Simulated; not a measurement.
Values are calculated unless marked as measured or tabulated.
Pb54+, configuration [Ar] 3d8 4p2 (not the ground configuration).

Level of theory: Dirac Kohn-Sham, exchange-only PBE, spin-unpolarised, spherical densities, point nucleus; open shells fill j = l - 1/2 first (a radial shooting solver on a logarithmic mesh with Libxc functionals).

Energy parts (hartree):
total: -18465.2057
kinetic: 21863.6031
electron-nucleus: -43083.0019
Hartree: 3018.0225
exchange: -263.8294

Orbitals (lengths in bohr, moments of r in powers of bohr):
[
 {"orbital": "1s1/2", "occ.": "2", "eigenvalue (hartree)": "-3353.412", "<r>": "0.01604", "small-component weight": "9.80e-02"},
 {"orbital": "2s1/2", "occ.": "2", "eigenvalue (hartree)": "-695.7758", "<r>": "0.06670", "small-component weight": "2.27e-02"},
 {"orbital": "2p1/2", "occ.": "2", "eigenvalue (hartree)": "-673.4224", "<r>": "0.05471", "small-component weight": "2.28e-02"},
 {"orbital": "2p3/2", "occ.": "4", "eigenvalue (hartree)": "-592.4651", "<r>": "0.06355", "small-component weight": "2.01e-02"},
 {"orbital": "3s1/2", "occ.": "2", "eigenvalue (hartree)": "-248.3363", "<r>": "0.1693", "small-component weight": "8.07e-03"},
 {"orbital": "3p1/2", "occ.": "2", "eigenvalue (hartree)": "-238.7794", "<r>": "0.1595", "small-component weight": "8.00e-03"},
 {"orbital": "3p3/2", "occ.": "4", "eigenvalue (hartree)": "-219.4785", "<r>": "0.1742", "small-component weight": "7.26e-03"},
 {"orbital": "3d3/2", "occ.": "4", "eigenvalue (hartree)": "-204.6587", "<r>": "0.1503", "small-component weight": "7.10e-03"},
 {"orbital": "3d5/2", "occ.": "4", "eigenvalue (hartree)": "-200.4421", "<r>": "0.1548", "small-component weight": "6.90e-03"},
 {"orbital": "4p1/2", "occ.": "2", "eigenvalue (hartree)": "-119.5875", "<r>": "0.3261", "small-component weight": "3.70e-03"},
 {"orbital": "4p3/2", "occ.": "0", "eigenvalue (hartree)": "-112.7904", "<r>": "0.3466", "small-component weight": "3.46e-03"}
]

The highest occupied level is 4p1/2 at -3254.1 eV. The density falls to 0.001 e/bohr^3 at r = 0.80 bohr.

Timing: the run behind this took 0.08 s of wall time on one thread (processor not recorded).
